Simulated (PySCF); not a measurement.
Here is a job for PySCF.
```python
from pyscf import gto, scf, dft

mol = gto.M(
    atom='''
C    -0.011662   -0.089453   -1.265135
C    -0.007575   -0.000083   -0.007408
H     0.048658    0.768160   -1.928123
H    -0.057038   -1.033270   -1.799776
O     0.100241    0.079345    1.196210
H    -0.678127    0.167568    1.793477
''',
    basis='6-31g',
    charge=1,
    spin=0,
    verbose=5,
)

mf = dft.RKS(mol)
mf.xc = 'b3lyp'
mf.kernel()
```

### Question
What is the computed number of basis functions (B3LYP/6-31G (PySCF))?

### Answer
33

### Question
Predict the nuclear repulsion energy from B3LYP/6-31G.

### Answer
65.4538 Eh

### Question
Estimate the Mulliken (on the basis functions themselves) charges in atom order that B3LYP/6-31G returns for this input.

### Answer
C1 -0.25, C2 0.49, H3 0.32, H4 0.32, O5 -0.39, H6 0.51
